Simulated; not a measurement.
```yaml
crystal:
  periodic: [false, false, false]
  atoms:
    - {symbol: Ge, position_ang: [1.068526, -1.078553, 0.392691]}
    - {symbol: Ge, position_ang: [-2.414480, -0.776760, 0.114013]}
    - {symbol: Ge, position_ang: [0.764256, 2.413739, 0.306083]}
    - {symbol: Te, position_ang: [-0.755308, -2.036828, -1.326440]}
    - {symbol: Te, position_ang: [2.068840, 0.840271, -1.192494]}
    - {symbol: Te, position_ang: [-0.731823, 0.638132, 1.706136]}
basis:
  gaussian: {orbitals: def2-TZVPD}
total_charge: -1
magnetization: {spin_polarized: true, initial_magnetization: 1}
hamiltonian: {xc: pbe0, dispersion: d4}
scf: {omitted_lower_state_checks: [starts]}
output: {orbitals: {seedname: orbitals}}
```

```sh
$ dft run in.yaml --threads 4 --pin off --events-out ev --progress --plain --max-ram 4787MiB
```

Q: Does this run fit into the memory that it is given?

A: No. It has 339 basis functions, and the program plans for 6 GiB where 5 GiB are given.

Cost: the PBE0-D4/def2-TZVPD single point behind this (6 atoms in its input) lasted 5.5 s of wall time on 4 threads of Intel Xeon at 2.6 GHz. The host was shared, so the time is rough. The program was a development build.
